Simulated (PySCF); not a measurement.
# A survey of ²⁹Si NMR shifts

No solvent, one conformer, rapidly exchanging positions averaged, relativity neglected. GIAO PBE0/pcSseg-1 shieldings; coordinates at the GFN2-xTB level; PySCF 2.14.0 with density-fitted response routines.

Shieldings were converted by a linear fit to measured shifts: ²⁹Si: δ = 279.94 − 0.822σ (rms 8.9 ppm, 72 shifts, 25.8 ppm with the 6 outliers that the fit left out vs TMS, solution or neat liquid). Occasional misses reach two or three times the rms, and more in compound classes unlike the fitted ones.

Question: Give the ²⁹Si shifts of `C[Si](C)(Cl)[Si](Cl)(Cl)Cl`, `CC[Si@@H]([SiH3])CCl`, `CN([SiH2]N)[SiH2]CCS`, `CC[SiH2]S[Si](C)(N)N`, `[SiH3]CC1C=C1`, `C[Si@H]1CN[SiH2]C1`, `[SiH3]CC[SiH2]CCl`, `C#C[SiH](C)C`.

Answer: 
```csv
compound,environment,δ (ppm)
[CH3:1][Si:2]([CH3:3])([Cl:4])[Si:5]([Cl:6])([Cl:7])[Cl:8],"Si5: silicon bonded to 3 Cl, Si",17.2
[CH3:1][Si:2]([CH3:3])([Cl:4])[Si:5]([Cl:6])([Cl:7])[Cl:8],"Si2: silicon bonded to 2 C, Cl, Si",6.0
[CH3:1][CH2:2][Si@@H:3]([SiH3:4])[CH2:5][Cl:6],"Si3: silicon bonded to 2 C, Si, H",-31.9
[CH3:1][CH2:2][Si@@H:3]([SiH3:4])[CH2:5][Cl:6],"Si4: silicon bonded to Si, 3 H",-104.3
[CH3:1][N:2]([SiH2:3][NH2:4])[SiH2:5][CH2:6][CH2:7][SH:8],"Si5: silicon bonded to C, N, 2 H",-28.7
[CH3:1][N:2]([SiH2:3][NH2:4])[SiH2:5][CH2:6][CH2:7][SH:8],"Si3: silicon bonded to 2 N, 2 H",-31.1
[CH3:1][CH2:2][SiH2:3][S:4][Si:5]([CH3:6])([NH2:7])[NH2:8],"Si5: silicon bonded to C, 2 N, S",-7.1
[CH3:1][CH2:2][SiH2:3][S:4][Si:5]([CH3:6])([NH2:7])[NH2:8],"Si3: silicon bonded to C, S, 2 H",-30.3
[SiH3]CC1C=C1,"silicon bonded to C, 3 H",-71.1
[CH3:1][Si@H:2]1[CH2:3][NH:4][SiH2:5][CH2:6]1,"Si2: silicon bonded to 3 C, H, in a 5-membered ring",-14.3
[CH3:1][Si@H:2]1[CH2:3][NH:4][SiH2:5][CH2:6]1,"Si5: silicon bonded to C, N, 2 H, in a 5-membered ring",-26.0
[SiH3:1][CH2:2][CH2:3][SiH2:4][CH2:5][Cl:6],"Si4: silicon bonded to 2 C, 2 H",-38.6
[SiH3:1][CH2:2][CH2:3][SiH2:4][CH2:5][Cl:6],"Si1: silicon bonded to C, 3 H",-65.9
C#C[SiH](C)C,"silicon bonded to 3 C, H",-42.2
```

Time and hardware: 8 timed runs behind this (PBE0/pcSseg-1 NMR shielding; inputs of 13 to 22 atoms) needed 11 s to 2.2 min of wall time each (median 40 s), on one thread of various Arm Neoverse and Intel Xeon processors (where recorded). Some hosts were shared with other jobs.
